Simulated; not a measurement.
Reactions of C3H6F3N, SMILES `CNCC(F)(F)F`.

Program: an electronic-structure code. Geometries: PBE0-D4/def2-TZVP. ΔE: electronic, gas phase. CBS: MP2 limit from def2 TZ/QZ plus the TZ coupled-cluster correction, frozen cores. This one scheme is used for every species, atoms too. Open shells (•) are unrestricted, without spin–orbit coupling. Spin–orbit coupling would lower the free atoms: a little for C, F. Elements past krypton have def2 core potentials. For Hf, Sn outer-core shells are correlated without core-valence functions, so the limit isn't a true one: a few kJ/mol of doubt a bond, and 10 to 20 or more in all where bonds break to atoms. Each species was taken in one conformer, which may not be the lowest.

Task: Order these by ΔE at CCSD(T)/CBS, lowest first. (An estimate is asked.)
A. `CNCC(F)(F)F` → `CNCF` + `F[C]F`
B. `CNCC(F)(F)F` + `O=CO` → `O=COC(F)(F)F` + `CNC`
C. `CNCC(F)(F)F` + `OBCl` → `FC(F)(F)COBCl` + CH₃NH₂
D. `CNCC(F)(F)F` → `[CH2]` (triplet) + `CNC(F)(F)F`
E. `CNCC(F)(F)F` → 3 C• + 3 F• + 6 H• + N•
F. `CNCC(F)(F)F` + `[OH][SnH]([F])[F]` → `[F][SnH]([F])[O]C(F)(F)F` + `CNC`
G. `CNCC(F)(F)F` → `[CH2]C(F)(F)F`• + `C[NH]`•
H. `CNCC(F)(F)F` + `[OH][Hf]([F])([F])[F]` → `FC(F)(F)C[O][Hf]([F])([F])[F]` + CH₃NH₂

Result: F (+4.3 kcal/mol), H (+6.5 kcal/mol), C (+9.4 kcal/mol), B (+12.8 kcal/mol), A (+67.0 kcal/mol), G (+91.3 kcal/mol), D (+97.2 kcal/mol), E (+1211.4 kcal/mol).

Largest T1 diagnostic: 0.017, for `F[C]F`.

Wall times of runs on species here (3 to 13 atoms): PBE0-D4/def2-TZVP relaxation (17 runs), 2.4 to 89 s each on 2 to 4 threads, plus one NVIDIA H100 GPU for 4 of the runs; PBE0-D4/def2-TZVP vibrational analysis (15 runs), 1.9 s to 2.9 min each on 2 to 4 threads, plus one NVIDIA H100 GPU for 2 of the runs. They ran on various AMD EPYC and Intel Xeon processors (where recorded). Some hosts and some GPUs were shared, so the times are rough. The program was a development build.
